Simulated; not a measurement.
Values are calculated unless marked as measured or tabulated.
Species: neutral scandium. Configuration: [Ar] 3d1 4s1 4d1 (not the ground configuration). Code: a radial shooting solver on a logarithmic mesh with Libxc functionals. Model: non-relativistic Kohn-Sham, TASK exchange with Perdew-Wang LDA correlation, spin-unpolarised, spherical densities, point nucleus; meta-GGA in the generalised Kohn-Sham scheme.

Radial electron density D(r) = 4 pi r^2 rho(r):

r (bohr)  D(r) (e/bohr)
0.00239          0.4009
0.003265         0.7212
0.004461          1.280
0.006094          2.231
0.00826           3.742
0.01128           6.153
0.01542           9.662
0.02106           14.25
0.02877           19.32
0.03931           23.42
0.0537            24.65
0.07277           22.39
0.09942           18.92
0.1358            18.99
0.1856            23.68
0.2535            26.14
0.3463            19.72
0.4731            9.855
0.6412            6.904
0.876             8.872
1.197             7.520
1.635             3.441
2.234             1.014
3.051            0.4873
4.169            0.2961
5.65            0.08888
7.718           0.04428
10.54           0.07904
14.41           0.09509
19.68           0.02882
26.89          0.002969

D(r) has 4 maxima, at r = 0.0508, 0.240, 0.941, 13.6 bohr, and minima at 0.117, 0.611, 7.07 bohr, inside which lie 2.15, 10.36, 20.03 electrons.

The calculation behind this took 0.15 s (wall time) on one thread (processor not recorded).
